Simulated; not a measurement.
Results at the PBE0-D4/def2-TZVP geometry: size of the dipole moment (ωB97M-V/def2-TZVPP) 1.39 D; HOMO–LUMO gap (B3LYP/def2-TZVPP) 7.26 eV; HOMO energy (PBE/def2-TZVPP) -6.97 eV.

Each molecule was computed in one conformer, which needn't be the lowest.

Question: Which molecule gave them?
A. `[BH2][GaH][F]`
B. `C=NC#N`
C. `[SiH3][O][GeH2][SiH3]`
D. `NC(F)OCS`

Answer: C. The others give `[BH2][GaH][F]`: 2.61, 4.86, -6.77; `C=NC#N`: 4.58, 5.59, -7.18; `NC(F)OCS`: 1.32, 7.18, -6.04.

B3LYP here is the variant with VWN-RPA as its local correlation; programs differ in this.

Wall-clock times of runs on species here: PBE0-D4/def2-TZVP vibrational analysis (2 runs), 42 to 44 s each. They ran on 2 threads of Arm Neoverse V2. Shared hosts; development build.
